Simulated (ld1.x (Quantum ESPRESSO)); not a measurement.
**Building the PAW potential for Be (Z = 4) (LDA (PZ), scalar-relativistic).**

Input for ld1.x (Quantum ESPRESSO) 7.5:

```
&input
   title='Be', zed=4., rel=1, dft='PZ', iswitch=3,
   config='[He] 2s2 2p0 3d-2',
   nld=3, rlderiv=5.05, eminld=-10.0, emaxld=5.0, deld=0.04
 /
 &inputp
   pseudotype=3, lpaw=.true., tm=.true., lloc=2,
   nlcc=.false.,
   which_augfun='BESSEL', rmatch_augfun=0.75,
   file_pseudopw='Be.UPF', file_wfcaegen='ae.wfc', file_wfcncgen='nc.wfc', file_beta='beta', file_chi='chi', file_wfcusgen='us.wfc'
 /
5
1S  1  0   2.00   0.00  0.65  0.75  0.0
2S  2  0   2.00   0.00  0.65  0.75  0.0
2P  2  1   0.00   0.00  3.85  4.65  0.0
2P  2  1   0.00   0.60  3.85  4.65  0.0
3D  3  2  -2.00  -0.15  3.30  3.30  0.0
 &test
   configts(1)='1s2 2s2 2p0'
 /
```

Command:

```bash
ld1.x < Be.in > Be.out
```

Resulting log (shortened: banner, matrices, multipoles, cross overlaps and the repeated all-electron block are left out):

```
Program LD1 v.7.5
     --------------------------- All-electron run ----------------------------

     Be
     scalar relativistic calculation

     atomic number is  4.00
     dft =PZ   lsd =0 sic =0 latt =0  beta=0.20 tr2=1.0E-14
     Exchange-correlation= PZ
                           (   1   1   0   0   0   0   0)
     mesh =1041 r(mesh) = 100.85720 a.u. xmin = -7.00 dx = 0.01250
     1 Ry =  13.60569312 eV, c = 137.03599908

     n l     nl                  e(Ry)          e(Ha)          e(eV)
     1 0     1S 1( 2.00)        -7.7125        -3.8562      -104.9335
     2 0     2S 1( 2.00)        -0.4121        -0.2060        -5.6064
     2 1     2P 1( 0.00)        -0.1547        -0.0774        -2.1049

     final scf error:  7.2E-15 reached in  16 iterations

     Etot =     -28.897989 Ry,     -14.448994 Ha,    -393.177164 eV

     Ekin =      28.634098 Ry,      14.317049 Ha,     389.586755 eV
     Encl =     -66.736988 Ry,     -33.368494 Ha,    -908.002985 eV
     Eh   =      14.233804 Ry,       7.116902 Ha,     193.660766 eV
     Exc  =      -5.028902 Ry,      -2.514451 Ha,     -68.421700 eV

     normalization and overlap integrals

     s(1S/1S) =  1.000000  <r> =   0.4250  <r2> =    0.2465  r(max) =   0.2695
     s(2S/2S) =  1.000000  <r> =   2.6188  <r2> =    8.2506  r(max) =   2.0415
     s(2P/2P) =  1.000000  <r> =   3.1841  <r2> =   12.9147  r(max) =   2.2846

     ------------------------ End of All-electron run ------------------------

     --------------------- Generating PAW atomic setup --------------------

      Generating local pot.: lloc=2, matching radius rcloc =   3.3000

      Computing core charge for PAW:
      Integrated core pseudo-charge :   0.00
      Wfc-us  1S rcutus= 0.751  Estimated cut-off energy=    89.16 Ry
      Wfc-us  2S rcutus= 0.751  Estimated cut-off energy=   187.69 Ry
      Wfc-us  2P rcutus= 4.659  Estimated cut-off energy=     3.71 Ry
      Wfc-us  2P rcutus= 4.659  Estimated cut-off energy=     3.48 Ry

     Required augmentation: BESSEL   radius:    0.750000
     Suggested rho cutoff for augmentation:  96.60 Ry

     Estimated PAW energy =  -28.897989 Ryd

     ------------------- End of pseudopotential generation -------------------

     Computing logarithmic derivative in   5.05296

       Warning: n=1, l=0 expected 0 nodes, found 1
       Setting wfc to zero for this iteration
       (This warning will only be printed once per wavefunction)

     Computing logarithmic derivative in   5.05296
     Computing the partial wave expansion
     R is outside the sphere for l=    0 j= 0.00
     R is outside the sphere for l=    0 j= 0.00
     R is outside the sphere for l=    1 j= 0.00
     R is outside the sphere for l=    1 j= 0.00
       no projector for channel:   2

     ---------------------- Testing the pseudopotential ----------------------

     Be
     scalar relativistic calculation

     atomic number is  4.00   valence charge is  4.00
     dft = SLA  PZ   NOGX NOGC   lsd =0 sic =0 latt =0  beta=0.20 tr2=1.0E-14
     mesh =1041 r(mesh) = 100.85720 xmin = -7.00 dx = 0.01250

     n l     nl             e AE (Ry)        e PS (Ry)    De AE-PS (Ry)
     1 0     1S   1( 2.00)       -7.71247       -7.71239       -0.00008
     2 0     2S   1( 2.00)       -0.41206       -0.41206       -0.00001
     2 1     2P   1( 0.00)       -0.15470       -0.15473        0.00003

     eps = 2.4E-15  iter =  4

     Etot =     -28.897989 Ry,     -14.448994 Ha,    -393.177164 eV
     Etotps =   -28.897989 Ry,     -14.448994 Ha,    -393.177167 eV

     Ekin =      28.634817 Ry,      14.317409 Ha,     389.596539 eV
     Encl =     -66.737840 Ry,     -33.368920 Ha,    -908.014571 eV
     Ehrt =      14.234002 Ry,       7.117001 Ha,     193.663460 eV
     Ecxc =      -5.028968 Ry,      -2.514484 Ha,     -68.422595 eV

     ---------------------- End of pseudopotential test ----------------------
```

Generation and configuration tests took about 0.96 s on one core of a shared server CPU.

Transferability test of the new file with ld1.x, input:

```
&input
   title='Be', zed=4., rel=1, dft='PZ', iswitch=2,
   config='[He] 2s2 2p0 3d-2'
 /
 &test
   file_pseudo='Be.UPF', nconf=10,
   configts(1)='1s2 2s2 2p0',
   configts(2)='1s2 2s1 2p0',
   configts(3)='1s2 2s0 2p0',
   configts(4)='1s2 2s1.5 2p0',
   configts(5)='1s2 2s0 2p2',
   configts(6)='1s1 2s2 2p0',
   configts(7)='1s2 2s1 2p1',
   configts(8)='1s2 2s0 2p1',
   configts(9)='1s2 2s1 2p0', lsdts(9)=1,
   configts(10)='1s2 2s1.5 2p0', lsdts(10)=1
 /
```

```bash
ld1.x < Be.test.in > Be.test.out
```

Pseudopotential blocks of its output, shortened (energy terms left out; the distinct warnings before each block abridged to one line each):

```
     Warning: n=1, l=0 expected 0 nodes, found 1
     ---------------------- Testing the pseudopotential ----------------------

     n l     nl             e AE (Ry)        e PS (Ry)    De AE-PS (Ry)
     1 0     1S   1( 2.00)       -7.71247       -7.71239       -0.00008
     2 0     2S   1( 2.00)       -0.41206       -0.41206       -0.00001
     2 1     2P   1( 0.00)       -0.15470       -0.15473        0.00003

     eps = 2.4E-15  iter =  4

     Etot =     -28.897989 Ry,     -14.448994 Ha,    -393.177164 eV
     Etotps =   -28.897989 Ry,     -14.448994 Ha,    -393.177167 eV

     ---------------------- End of pseudopotential test ----------------------

          ---------------------- Testing the pseudopotential ----------------------

     n l     nl             e AE (Ry)        e PS (Ry)    De AE-PS (Ry)
     1 0     1S   1( 2.00)       -8.55616       -8.55521       -0.00095
     2 0     2S   1( 1.00)       -1.00307       -1.00290       -0.00017
     2 1     2P   1( 0.00)       -0.72203       -0.73707        0.01504  !

     eps = 2.0E-15  iter =  6

     Etot =     -28.198300 Ry,     -14.099150 Ha,    -383.657415 eV
     Etotps =   -28.198400 Ry,     -14.099200 Ha,    -383.658773 eV
     dEtot_ae =       0.699689 Ry
     dEtot_ps =       0.699589 Ry,   Delta E=       0.000100 Ry

     ---------------------- End of pseudopotential test ----------------------

          BEWARE! Errors in PS-KS equations
     Warning: n=2, l=0 expected 1 nodes, found 2
     Warning: n=2, l=1 expected 0 nodes, found 2
     ---------------------- Testing the pseudopotential ----------------------

     n l     nl             e AE (Ry)        e PS (Ry)    De AE-PS (Ry)
     1 0     1S   1( 2.00)       -9.61319       -9.61308       -0.00012
     2 0     2S   1( 0.00)       -1.49557       -1.49557        0.00000
     2 1     2P   1( 0.00)       -1.24185       -1.24185        0.00000

     eps = 1.6E-30  iter =114

     Etot =     -26.891599 Ry,     -13.445800 Ha,    -365.878846 eV
     Etotps =   -19.226150 Ry,      -9.613075 Ha,    -261.585101 eV
     dEtot_ae =       2.006389 Ry
     dEtot_ps =       9.671838 Ry,   Delta E=      -7.665449 Ry

     ---------------------- End of pseudopotential test ----------------------

          ---------------------- Testing the pseudopotential ----------------------

     n l     nl             e AE (Ry)        e PS (Ry)    De AE-PS (Ry)
     1 0     1S   1( 2.00)       -8.10437       -8.10375       -0.00062
     2 0     2S   1( 1.50)       -0.69572       -0.69561       -0.00011
     2 1     2P   1( 0.00)       -0.42180       -0.42845        0.00665  !

     eps = 2.5E-16  iter =  7

     Etot =     -28.622251 Ry,     -14.311126 Ha,    -389.425569 eV
     Etotps =   -28.622279 Ry,     -14.311139 Ha,    -389.425940 eV
     dEtot_ae =       0.275737 Ry
     dEtot_ps =       0.275710 Ry,   Delta E=       0.000027 Ry

     ---------------------- End of pseudopotential test ----------------------

          BEWARE! Errors in PS-KS equations
     ---------------------- Testing the pseudopotential ----------------------

     n l     nl             e AE (Ry)        e PS (Ry)    De AE-PS (Ry)
     1 0     1S   1( 2.00)       -7.88879       -8.33181        0.44301  !
     2 0     2S   1( 0.00)       -0.48168       -0.48168        0.00000
     2 1     2P   1( 2.00)       -0.21966       -0.29129        0.07163  !

     eps = 8.3E-15  iter = 10

     Etot =     -28.378257 Ry,     -14.189129 Ha,    -386.105859 eV
     Etotps =   -17.246196 Ry,      -8.623098 Ha,    -234.646450 eV
     dEtot_ae =       0.519731 Ry
     dEtot_ps =      11.651793 Ry,   Delta E=     -11.132061 Ry

     ---------------------- End of pseudopotential test ----------------------
```

The test run then stopped with an error in new_paw_hamiltonian: “negative rho”.
